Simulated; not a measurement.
Task: Predict a relaxed structure of [W(SMe)(CO)5]- (C6H3O5SW⁻), charge -1, singlet, at r2SCAN-D4/def2-SVP.

Result: 
```xyz
16

W    -0.104   -0.037   -0.852
S    -0.945    1.142    1.334
C     0.044    0.394    2.673
H    -0.116   -0.696    2.749
H    -0.259    0.849    3.632
H     1.126    0.569    2.541
C     0.528   -0.924   -2.520
O     0.908   -1.453   -3.494
C    -0.105    1.817   -1.746
O    -0.106    2.864   -2.243
C    -0.168   -1.820    0.166
O    -0.216   -2.821    0.752
C    -2.082   -0.265   -1.370
O    -3.200   -0.390   -1.649
C     1.812    0.286   -0.184
O     2.884    0.485    0.211
```
Point group Cs (tolerance 0.1 Å). The metal has 6 neighbours: S 2.62 Å, C 1.99 Å, C 2.06 Å, C 2.05 Å, C 2.06 Å, C 2.05 Å. This is one stationary point.

In the def2 sets W takes a core potential; there is no spin–orbit coupling.

The r2SCAN-D4/def2-SVP relaxation behind this (16 atoms in its input) needed 48 s (wall time) on 4 threads of Arm Neoverse V2. The host was shared, and the program was a development build.
